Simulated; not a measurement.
Species: Db+. Configuration: [Hg] 5f14 6p5 6d3 7s2 (not the ground configuration). Calculated with a radial shooting solver on a logarithmic mesh with Libxc functionals: Dirac Kohn-Sham, BP86, spin-unpolarised, spherical densities, finite nucleus; open shells fill j = l - 1/2 first; Fermi nuclear charge, rms radius 5.96 fm (estimated from 0.836 A^(1/3) + 0.57 fm).

Unscreened Slater integrals over Kohn-Sham orbitals (eV). Large and small components are both included. Empty in this configuration: 6d5/2.

F0(6d3/2,6d3/2): 11.485
F2(6d3/2,6d3/2): 6.0033
F0(6d3/2,7s1/2): 9.5509
G2(6d3/2,7s1/2): 3.5019
F0(6d3/2,5f7/2): 14.480
F2(6d3/2,5f7/2): 4.3356
G3(6d3/2,5f7/2): 1.5933
G5(6d3/2,5f7/2): 1.2253
F0(6d3/2,5f5/2): 14.528
F2(6d3/2,5f5/2): 4.2211
G1(6d3/2,5f5/2): 1.8292
G3(6d3/2,5f5/2): 1.4778
F0(6d3/2,6d5/2): 11.084
F2(6d3/2,6d5/2): 5.7679
G2(6d3/2,6d5/2): 5.7454
G4(6d3/2,6d5/2): 3.7892
F0(7s1/2,7s1/2): 8.5682
F0(7s1/2,5f7/2): 10.882
G3(7s1/2,5f7/2): 0.52300
F0(7s1/2,5f5/2): 10.905
G3(7s1/2,5f5/2): 0.49848
F0(7s1/2,6d5/2): 9.3493
G2(7s1/2,6d5/2): 3.7986
F0(5f7/2,5f7/2): 27.166
F2(5f7/2,5f7/2): 13.602
F4(5f7/2,5f7/2): 8.9504
F6(5f7/2,5f7/2): 6.6018
F0(5f7/2,5f5/2): 27.540
F2(5f7/2,5f5/2): 13.793
F4(5f7/2,5f5/2): 9.0805
G2(5f7/2,5f5/2): 13.762
G4(5f7/2,5f5/2): 9.0638
G6(5f7/2,5f5/2): 6.6884
F0(5f7/2,6d5/2): 13.637
F2(5f7/2,6d5/2): 3.8020
F4(5f7/2,6d5/2): 1.8667
G1(5f7/2,6d5/2): 1.5927
G3(5f7/2,6d5/2): 1.2930
G5(5f7/2,6d5/2): 1.0022
F0(5f5/2,5f5/2): 27.930
F2(5f5/2,5f5/2): 14.005
F4(5f5/2,5f5/2): 9.2285
F0(5f5/2,6d5/2): 13.677
F2(5f5/2,6d5/2): 3.6949
F4(5f5/2,6d5/2): 1.7853
G1(5f5/2,6d5/2): 1.4381
G3(5f5/2,6d5/2): 1.1950
G5(5f5/2,6d5/2): 0.93344
F0(6d5/2,6d5/2): 10.728
F2(6d5/2,6d5/2): 5.5941
F4(6d5/2,6d5/2): 3.6840

Run time: the calculation behind this took 0.24 s of wall time on one thread (processor not recorded).
